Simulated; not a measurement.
Input (B3LYP-D3(BJ)/def2-TZVP):

Input:
```yaml
crystal:
  periodic: [false, false, false]
  atoms:
    - {symbol: C, position_ang: [-0.00245591, 0.73741472, 0.04805107]}
    - {symbol: C, position_ang: [-1.14227268, -0.28028189, -0.02062285]}
    - {symbol: S, position_ang: [-0.00410915, -1.64513812, -0.46869459]}
    - {symbol: C, position_ang: [1.13663484, -0.28093693, -0.02292796]}
    - {symbol: H, position_ang: [-0.00123472, 1.34589045, 0.95209017]}
    - {symbol: H, position_ang: [-0.00293802, 1.40016163, -0.81657587]}
    - {symbol: H, position_ang: [-1.89769157, -0.10050089, -0.78104782]}
    - {symbol: H, position_ang: [-1.61959101, -0.48365121, 0.93571267]}
    - {symbol: H, position_ang: [1.88977252, -0.10183545, -0.78553314]}
    - {symbol: H, position_ang: [1.61582180, -0.48493558, 0.93236740]}
basis:
  gaussian:
    orbitals: def2-TZVP
hamiltonian:
  xc: b3lyp
  dispersion: d3bj
relax: {f_tol: 0.002, max_steps: 150}
```

End of the output:

```
reference -14045.73906288 eV, -516.1713900168 hartree; 20, 20 occupied and 146, 146 virtual orbitals, 1075 factors
relax step   5: F+E_penalty+E_count = -14046.11159530 eV  Δ(F+E_penalty+E_count) = -1.623e-3 eV  max|allowed force component| = 1.022e-1 eV/Å  Δτ_max = 0.0689 Å  (30 SCF iters, accepted)
these checks for a lower state are left out or cut short: starts, cluster_reference, orbital_swaps, neighbouring_geometries, increment
integrals: 0.08 GiB planned
1075 factors; their error is unknown
mean field: 0.77 GiB planned
mean field -14045.73930960 eV, -516.1713990839 hartree, gradient 1.6e-5 eV, S^2 0.000000; 0 other end points of the search recorded, 0 dependent functions left out
the calculation of the forces begins
reference -14045.73956044 eV, -516.1714083019 hartree; 20, 20 occupied and 146, 146 virtual orbitals, 1075 factors
relax step   6: F+E_penalty+E_count = -14046.11215113 eV  Δ(F+E_penalty+E_count) = -5.558e-4 eV  max|allowed force component| = 5.097e-2 eV/Å  Δτ_max = 0.0123 Å  (31 SCF iters, accepted)
these checks for a lower state are left out or cut short: starts, cluster_reference, orbital_swaps, neighbouring_geometries, increment
integrals: 0.08 GiB planned
1075 factors; their error is unknown
mean field: 0.77 GiB planned
mean field -14045.73927713 eV, -516.1713978906 hartree, gradient 1.6e-5 eV, S^2 0.000000; 0 other end points of the search recorded, 0 dependent functions left out
the calculation of the forces begins
reference -14045.73952806 eV, -516.1714071121 hartree; 20, 20 occupied and 146, 146 virtual orbitals, 1075 factors
relax step   7: F+E_penalty+E_count = -14046.11229657 eV  Δ(F+E_penalty+E_count) = -1.454e-4 eV  max|allowed force component| = 3.195e-3 eV/Å  Δτ_max = 0.0070 Å  (31 SCF iters, accepted)
these checks for a lower state are left out or cut short: starts, cluster_reference, orbital_swaps, neighbouring_geometries, increment
integrals: 0.08 GiB planned
1075 factors; their error is unknown
mean field: 0.77 GiB planned
mean field evaluation 64: about -14045.7393 eV, gradient 2.8e-4 eV
mean field -14045.73924938 eV, -516.1713968706 hartree, gradient 1.6e-5 eV, S^2 0.000000; 0 other end points of the search recorded, 0 dependent functions left out
the calculation of the forces begins
reference -14045.73950033 eV, -516.1714060928 hartree; 20, 20 occupied and 146, 146 virtual orbitals, 1075 factors
relax step   8: F+E_penalty+E_count = -14046.11230419 eV  Δ(F+E_penalty+E_count) = -7.617e-6 eV  max|allowed force component| = 2.738e-4 eV/Å  Δτ_max = 0.0029 Å  (32 SCF iters, accepted)
integrals: 0.08 GiB planned
1075 factors; their error is unknown
mean field: 0.77 GiB planned
mean field -14045.73924938 eV, -516.1713968706 hartree, gradient 1.6e-5 eV, S^2 0.000000; 1 other end points of the search recorded, 0 dependent functions left out
the calculation of the forces begins
reference -14045.73950033 eV, -516.1714060928 hartree; 20, 20 occupied and 146, 146 virtual orbitals, 1075 factors
Total energy: -14046.11255514 eV, -516.1851156043 hartree
Atom 0 at    -0.002496     0.738578     0.024368 Å, force     0.000050     0.000133    -0.000113 eV/Å
Atom 1 at    -1.151321    -0.286242    -0.008407 Å, force     0.000112     0.000109    -0.000203 eV/Å
Atom 2 at    -0.004106    -1.608300    -0.603954 Å, force    -0.000042     0.000274    -0.000182 eV/Å
Atom 3 at     1.145459    -0.287130    -0.010988 Å, force    -0.000041     0.000141    -0.000183 eV/Å
Atom 4 at    -0.001263     1.410012     0.884659 Å, force    -0.000032     0.000021    -0.000225 eV/Å
Atom 5 at    -0.003279     1.342123    -0.882887 Å, force    -0.000016    -0.000111     0.000038 eV/Å
Atom 6 at    -1.972716    -0.071171    -0.688001 Å, force    -0.000167    -0.000129     0.000264 eV/Å
Atom 7 at    -1.547817    -0.528900     0.976963 Å, force     0.000114    -0.000152     0.000175 eV/Å
Atom 8 at     1.965493    -0.072691    -0.692424 Å, force     0.000149    -0.000135     0.000270 eV/Å
Atom 9 at     1.543982    -0.530093     0.973490 Å, force    -0.000128    -0.000151     0.000160 eV/Å
Dipole moment:     0.000313     0.371520     0.151728 e Å
```
